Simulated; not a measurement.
Neutral flerovium, 114 electrons, occupied as [Rn] 5f14 6d10 7s2 7p2 (a chosen configuration; the ground configuration is not known).

All-electron calculation, scalar-relativistic Kohn-Sham, PBE, spin-polarised, spherical densities, point nucleus; open shells are filled with parallel spins first (spin-orbit coupling, left out, can overturn this in heavy ions). Program: a radial shooting solver on a logarithmic mesh with Libxc functionals.

Energy parts (eV):
part                       energy
total                 -1345219.26
kinetic                1856604.73
electron-nucleus      -3656456.32
Hartree                 473939.10
exchange-correlation    -19306.77

Orbitals (lengths in bohr, moments of r in powers of bohr; <r^-3> diverges for s and p1/2; r(90%) holds 90 % of the orbital's charge):
| orbital | occ. | eigenvalue (eV) | <r^-3> | r(90%) | <1/r> |
|---|---|---|---|---|---|
| 1s up | 1 | -203916.9 | - | 0.0180 | 203.6 |
| 1s down | 1 | -203916.9 | - | 0.0180 | 203.6 |
| 2s up | 1 | -41926.98 | - | 0.0626 | 47.74 |
| 2s down | 1 | -41926.98 | - | 0.0626 | 47.74 |
| 2p up | 3 | -30721.13 | 127200 | 0.0669 | 32.16 |
| 2p down | 3 | -30721.12 | 127200 | 0.0669 | 32.16 |
| 3s up | 1 | -11277.82 | - | 0.153 | 16.76 |
| 3s down | 1 | -11277.81 | - | 0.153 | 16.76 |
| 3p up | 3 | -8304.876 | 33770 | 0.172 | 12.60 |
| 3p down | 3 | -8304.870 | 33770 | 0.172 | 12.60 |
| 3d up | 5 | -6637.218 | 2865 | 0.164 | 11.29 |
| 3d down | 5 | -6637.214 | 2865 | 0.164 | 11.29 |
| 4s up | 1 | -3252.148 | - | 0.316 | 7.270 |
| 4s down | 1 | -3252.141 | - | 0.316 | 7.270 |
| 4p up | 3 | -2294.704 | 9884 | 0.362 | 5.740 |
| 4p down | 3 | -2294.696 | 9884 | 0.362 | 5.740 |
| 4d up | 5 | -1660.802 | 792.7 | 0.382 | 5.121 |
| 4d down | 5 | -1660.794 | 792.7 | 0.382 | 5.121 |
| 4f up | 7 | -1081.295 | 186.0 | 0.373 | 4.754 |
| 4f down | 7 | -1081.288 | 186.0 | 0.373 | 4.754 |
| 5s up | 1 | -860.8793 | - | 0.611 | 3.437 |
| 5s down | 1 | -860.8657 | - | 0.611 | 3.437 |
| 5p up | 3 | -542.0100 | 2861 | 0.719 | 2.749 |
| 5p down | 3 | -541.9978 | 2861 | 0.719 | 2.749 |
| 5d up | 5 | -309.6121 | 204.0 | 0.822 | 2.351 |
| 5d down | 5 | -309.5956 | 204.0 | 0.822 | 2.351 |
| 6s up | 1 | -164.7712 | - | 1.23 | 1.578 |
| 6s down | 1 | -164.7336 | - | 1.23 | 1.577 |
| 5f up | 7 | -98.1058 | 35.79 | 1.01 | 1.924 |
| 5f down | 7 | -98.0824 | 35.80 | 1.01 | 1.924 |
| 6p up | 3 | -77.2699 | 598.3 | 1.57 | 1.195 |
| 6p down | 3 | -77.2432 | 598.4 | 1.57 | 1.195 |
| 6d up | 5 | -17.0658 | 25.87 | 2.32 | 0.8345 |
| 6d down | 5 | -16.8407 | 26.32 | 2.29 | 0.8414 |
| 7s up | 1 | -16.0256 | - | 3.14 | 0.5934 |
| 7s down | 1 | -15.3197 | - | 3.09 | 0.6025 |
| 7p up | 2 | -3.6100 | 40.27 | 5.42 | 0.3516 |
| 7p down | 0 | -2.4322 | 42.02 | 5.37 | 0.3555 |

The highest occupied level is 7p up at -3.610 eV. Summed over all electrons, <r^2> = 93.05 bohr^2, which gives a Langevin (diamagnetic) susceptibility term of -73.7 x 10^-6 cm^3/mol. The density falls to 0.001 e/bohr^3 at r = 4.83 bohr.

The run behind this took 0.47 s on one thread (processor not recorded).
